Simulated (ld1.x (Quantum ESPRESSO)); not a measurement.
**Building the PAW potential for Cu (LDA (PZ), scalar-relativistic).**

```
Element                 : Cu (Z = 29)
Generator               : ld1.x (Quantum ESPRESSO) 7.5
Type                    : PAW
Functional              : LDA (PZ)
Relativity              : scalar-relativistic
Frozen core             : [Ar]
Valence charge          : 11
Reference configuration : 3d10 4s1 4p0
Partial waves           : 4s (bound): rcut 2.40, rcutus 2.55 bohr; 4s channel at 1.35 Ry: rcut 2.40, rcutus 2.55 bohr; 4p (bound, empty): rcut 2.50, rcutus 2.70 bohr; 4p channel at 1.7 Ry: rcut 2.50, rcutus 2.70 bohr; 3d (bound): rcut 0.95, rcutus 1.00 bohr; 3d channel at 2 Ry: rcut 0.95, rcutus 1.00 bohr
Local potential         : all-electron potential smoothed inside 1.75 bohr (lloc = -1)
Core correction         : Bessel-smoothed model core inside 0.70 bohr
Augmentation charge     : BG, radius 1.10 bohr
```

Question: Does the generator finish with these settings?

Answer: Yes, a potential is produced and its reference levels are reproduced.

Question: Estimate the cutoffs (Ry, on a coarse ladder) from which the occupation-weighted sum of valence levels, in a spherical-Bessel basis at the reference potential, stays within 10 and 1 mRy of its value at 400 Ry.

Answer: 140 Ry and 230 Ry.

Question: What does a ghost test show?

Answer: No extra level below or beside the all-electron valence levels (s, p, d, f tested).

Question: Is the overlap operator S = 1 + Σ q|β⟩⟨β| positive definite (Bessel basis up to 400 Ry)?

Answer: Yes: its lowest eigenvalue is 0.38 (s channel).

Question: Which valence shell sets the plane-wave cutoff?

Answer: 3d: its level needs 140 Ry to come within 1 mRy, against 6 Ry for 4s.

Question: Tests: 3d10 4s0 4p0; 3d9 4s0 4p0; 3d8 4s0 4p0; 3d7 4s0 4p0; 3d9 4s1 4p0; 3d9 4s2 4p0; 3d10 4s0.5 4p0. Which has the largest error in its energy relative to the reference configuration, and how large is it?

Answer: 3d7 4s0 4p0, with -1740 meV (all-electron minus pseudo) on +129.52 eV.

Time and hardware: the calculation behind this took 2.2 s on one thread (processor not recorded).
